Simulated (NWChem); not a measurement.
System: C$_{2}$H$_{5}$NOSi; SMILES C1O[Si@@H](N=1)C

NWChem input:

```
start job
memory heap 200 mb stack 900 mb global 1100 mb
geometry units angstroms noautoz
  C     -0.051064    -1.965095     0.496364
  Si     0.041919    -0.368755    -0.460672
  N      1.124366     0.925348     0.115238
  C      0.021072     1.543891     0.348031
  O     -1.128266     0.837574     0.034409
  H     -0.062692    -1.772320     1.573878
  H      0.814224    -2.599989     0.270330
  H     -0.955312    -2.526906     0.233431
  H      0.019287    -0.586518    -1.927884
  H     -0.124038     2.546954     0.757133
end
basis spherical
  * library def2-tzvp
end
dft
  xc slater vwn_5
  iterations 150
  semidirect filesize 400000000
  mulliken
end
task dft energy
```

Excerpt of the output:

```
             Northwest Computational Chemistry Package (NWChem) 7.3.0
             --------------------------------------------------------

 C1  symmetry detected

                             Geometry "geometry" -> ""
                             -------------------------

 Output coordinates in angstroms (scale by  1.889725989 to convert to a.u.)

  No.       Tag          Charge          X              Y              Z
 ---- ---------------- ---------- -------------- -------------- --------------
    1 C                    6.0000    -0.00444445    -1.97541126     0.49059369
    2 Si                  14.0000     0.06420675    -0.38181133    -0.47304080
    3 N                    7.0000     1.13933275     0.92481856     0.08810875
    4 C                    6.0000     0.03229234     1.53353305     0.32888640
    5 O                    8.0000    -1.11299323     0.81498512     0.02850307
    6 H                    1.0000    -0.00798088    -1.77875874     1.56746374
    7 H                    1.0000     0.86483232    -2.60275030     0.25884231
    8 H                    1.0000    -0.90559455    -2.54690479     0.23809924
    9 H                    1.0000     0.03012649    -0.60522825    -1.93918110
   10 H                    1.0000    -0.11874855     2.53665909     0.73568063

 Effective nuclear repulsion energy (a.u.)     226.1845141540

                                 NWChem DFT Module
                                 -----------------

 Summary of "ao basis" -> "ao basis" (spherical)
 ------------------------------------------------------------------------------
       Tag                 Description            Shells   Functions and Types
 ---------------- ------------------------------  ------  ---------------------
 C                         def2-tzvp                11       31   5s3p2d1f
 Si                        def2-tzvp                13       37   5s5p2d1f
 N                         def2-tzvp                11       31   5s3p2d1f
 O                         def2-tzvp                11       31   5s3p2d1f
 H                         def2-tzvp                 4        6   3s1p

            General Information
            -------------------
          SCF calculation type: DFT
          Wavefunction type:  closed shell.
          No. of atoms     :    10
          No. of electrons :    46
           Alpha electrons :    23
            Beta electrons :    23
          Charge           :     0
          Spin multiplicity:     1
          Use of symmetry is: off; symmetry adaption is: off
          Maximum number of iterations: 150
          AO basis - number of functions:   191
                     number of shells:    77
          Convergence on energy requested:  1.00D-06
          Convergence on density requested:  1.00D-05
          Convergence on gradient requested:  5.00D-04

              XC Information
              --------------
                        Slater Exchange Functional  1.000 local
                      VWN V Correlation Functional  1.000 local

             Grid Information
             ----------------
          Grid used for XC integration:  medium
          Radial quadrature: Mura-Knowles
          Angular quadrature: Lebedev.
          Tag              B.-S. Rad. Rad. Pts. Rad. Cut. Ang. Pts.
          ---              ---------- --------- --------- ---------
          C                   0.70       49          12.0       434
          Si                  1.10       88          10.0       590
          N                   0.65       49          11.0       434
          O                   0.60       49          11.0       434
          H                   0.35       45          13.0       434
          Grid pruning is: on
          Number of quadrature shells:   509
          Spatial weights used:  Erf1

      Superposition of Atomic Density Guess
      -------------------------------------

 Sum of atomic energies:        -495.77297197

      Non-variational initial energy
      ------------------------------

 Total energy =    -498.360610
 1-e energy   =   -1130.175269
 2-e energy   =     405.630145
 HOMO         =      -0.363825
 LUMO         =       0.005690

------------------------------------------------------------
EAF file 0: "./job.aoints.0" size=759693312 bytes
------------------------------------------------------------
               write      read    awrite     aread      wait
               -----      ----    ------     -----      ----
     calls:     1449         0         0         0         0
   data(b): 7.60e+08  0.00e+00  0.00e+00  0.00e+00
   time(s): 0.00e+00  0.00e+00  0.00e+00  0.00e+00  0.00e+00
rate(mb/s): 0.00e+00  0.00e+00
------------------------------------------------------------

     ---------------------------------------------
      Total Density - Mulliken Population Analysis
     ---------------------------------------------

    Atom       Charge   Shell Charges
 -----------   ------   -------------------------------------------------------
    1 C    6     6.75   0.86  1.12  0.56  0.69  0.11  1.30  1.57  0.52  0.01  0.01  0.00
    2 Si  14    12.99   2.00  0.59  1.39  0.81  0.44  4.10  1.73  0.48  0.88  0.19  0.16  0.16  0.07
    3 N    7     7.91   0.82  1.15  0.60  0.93  0.24  1.57  1.84  0.71  0.01  0.03  0.00
    4 C    6     5.33   0.86  1.12  0.53  0.58  0.08  0.94  0.89  0.18  0.04  0.09  0.02
    5 O    8     8.70   0.79  1.18  0.60  0.98  0.26  1.96  2.16  0.75  0.00  0.02  0.00
    6 H    1     0.81   0.24  0.43  0.12  0.02
    7 H    1     0.80   0.23  0.43  0.12  0.02
    8 H    1     0.80   0.23  0.43  0.12  0.02
    9 H    1     1.05   0.23  0.54  0.28  0.01
   10 H    1     0.85   0.24  0.45  0.14  0.02

   convergence    iter        energy       DeltaE   RMS-Dens  Diis-err
 ---------------- ----- ----------------- --------- --------- ---------
 d= 0,ls=0.0,diis     1   -495.7978495986 -7.22D+02  7.98D-03  2.82D+00
 d= 0,ls=0.0,diis     2   -495.4766490684  3.21D-01  6.62D-03  4.56D+00
 d= 0,ls=0.0,diis     3   -495.8490883975 -3.72D-01  2.80D-03  1.00D+00
 d= 0,ls=0.0,diis     4   -495.9174880852 -6.84D-02  1.46D-03  3.72D-01
 d= 0,ls=0.0,diis     5   -495.9519682508 -3.45D-02  4.27D-04  1.85D-02
  Resetting Diis
 d= 0,ls=0.0,diis     6   -495.9536798642 -1.71D-03  1.53D-04  1.63D-03
 d= 0,ls=0.0,diis     7   -495.9538781688 -1.98D-04  4.56D-05  4.87D-05
 d= 0,ls=0.0,diis     8   -495.9538642488  1.39D-05  3.24D-05  1.65D-04
 d= 0,ls=0.0,diis     9   -495.9538826642 -1.84D-05  1.03D-05  1.45D-05
 d= 0,ls=0.0,diis    10   -495.9538839835 -1.32D-06  3.02D-06  1.77D-06
 d= 0,ls=0.0,diis    11   -495.9538841600 -1.77D-07  7.61D-07  1.06D-07

         Total DFT energy =     -495.953884160013
      One electron energy =    -1134.104478455398
           Coulomb energy =      458.157664366761
    Exchange-Corr. energy =      -46.191584225419
 Nuclear repulsion energy =      226.184514154043

 Numeric. integr. density =       46.000003021270

                       DFT Final Molecular Orbital Analysis
                       ------------------------------------

 Vector   21  Occ=2.000000D+00  E=-3.047478D-01
              MO Center= -4.9D-02, -6.1D-01,  8.1D-02, r^2= 3.6D+00
   Bfn.  Coefficient  Atom+Function         Bfn.  Coefficient  Atom+Function
  ----- ------------  ---------------      ----- ------------  ---------------
     7      0.242667   1 C  py               47     -0.193099   2 Si py
    10      0.184303   1 C  py              137      0.166654   5 O  py
     8     -0.137857   1 C  pz              140      0.134699   5 O  py
    48      0.131429   2 Si pz              107     -0.122659   4 C  pz
    75      0.120243   3 N  py               13      0.116965   1 C  py

 Vector   22  Occ=2.000000D+00  E=-2.530161D-01
              MO Center=  3.0D-02,  8.8D-01,  7.8D-02, r^2= 2.0D+00
   Bfn.  Coefficient  Atom+Function         Bfn.  Coefficient  Atom+Function
  ----- ------------  ---------------      ----- ------------  ---------------
   138      0.308708   5 O  pz               76     -0.280553   3 N  pz
   141      0.251135   5 O  pz               79     -0.229397   3 N  pz
   144      0.209218   5 O  pz               82     -0.176653   3 N  pz
   137     -0.131045   5 O  py              107     -0.122590   4 C  pz
    75      0.108535   3 N  py              140     -0.105867   5 O  py

 Vector   23  Occ=2.000000D+00  E=-2.358276D-01
              MO Center=  7.3D-01,  9.5D-01,  8.9D-02, r^2= 2.1D+00
   Bfn.  Coefficient  Atom+Function         Bfn.  Coefficient  Atom+Function
  ----- ------------  ---------------      ----- ------------  ---------------
    74      0.309211   3 N  px               77      0.238737   3 N  px
   136      0.233802   5 O  px               80      0.212933   3 N  px
   139      0.190936   5 O  px               72      0.177592   3 N  s
    75      0.176811   3 N  py               78      0.146069   3 N  py
   142      0.145613   5 O  px               46     -0.116607   2 Si px

 Vector   24  Occ=0.000000D+00  E=-5.582803D-02
              MO Center=  2.4D-01,  1.1D+00,  1.6D-01, r^2= 2.7D+00
   Bfn.  Coefficient  Atom+Function         Bfn.  Coefficient  Atom+Function
  ----- ------------  ---------------      ----- ------------  ---------------
     5      0.520877   1 C  s               113      0.507672   4 C  pz
    51     -0.354167   2 Si pz              107      0.349966   4 C  pz
   110      0.338282   4 C  pz              182     -0.321431   9 H  s
    50      0.299725   2 Si py               82     -0.276154   3 N  pz
    76     -0.228580   3 N  pz               79     -0.191906   3 N  pz

[...]
```

Level: LDA (Slater exchange, VWN5)/def2-TZVP. All runs use the structure optimised with B3LYP/6-31G* (spherical d).
